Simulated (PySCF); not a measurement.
# Removing the step error of a finite difference

System: (dimethylamino)borane, H₂BN(CH₃)₂, singlet, at a GFN2-xTB geometry; z is an axis of the input coordinates, not a symmetry axis of the molecule. Level: HF/6-31G*, polarisability (PySCF). Sums are taken with unrounded values, so a last digit can differ.

Second differences of the energy in a field along z gave a polarisability along z of 40.412 bohr³ at step 0.02 and 40.697 bohr³ at step 0.05 (atomic units).

Task: Extrapolate to zero step.

Result: The leading error of a symmetric difference goes as h², so A(h) = A0 + c h². Then c = (40.697 - (40.412))/(0.05² - 0.02²) = 136 (atomic units) and A0 = 40.412 - c × 0.02² = 40.358 bohr³. The analytic value from the same program and level is 40.360 bohr³: the smaller step missed it by 0.053, the extrapolation by -0.002.
